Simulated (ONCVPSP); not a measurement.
## Pseudopotential generation for Co: ONCV, PBE, non-relativistic.

ONCVPSP 4.0.1 input, shortened (lines: element, Z, core and valence counts, functional; n l f; lmax; l rc ep ncon nbas qcut; lloc lpopt rc5 dvloc0; l nproj debl; icmod fcfact rcfact), PBE, non-relativistic:

```
  Co 27.00    5    2        4      upf
    1    0    2.00
    2    0    2.00
    2    1    6.00
    3    0    2.00
    3    1    6.00
    3    2    7.00
    4    0    2.00
    2
    0    1.90    0.00    3    7    3.70
    1    2.05    0.32    3    8    4.10
    2    1.65    0.00    4    9   10.40
    4    4    1.10    0.00
    0    2    3.20
    1    2    3.40
    2    2    3.30
    1    0.30    0.00
```

(1) Estimate the cutoffs (Ha) at which the residual kinetic energy of the hardest occupied pseudo-wave falls to 1 and 0.1 mHa per electron.

(2) What does a ghost test show?

(3) Which valence shell sets the plane-wave cutoff?

Answers

(1) 40 Ha and 45 Ha.

(2) No bound ghost flagged; GHOST(+) flagged for s at 36.5 eV, p at 139.0 eV.

(3) 3d: 40 Ha for 1 mHa per electron, against 5 Ha for 4s.

Its largest configuration-test error is -32 meV (3d7 4s0). 1 of 4 tests not solved or not reliable.

Timing: the ONCVPSP run behind this took 3.4 s of wall time on one thread (processor not recorded).
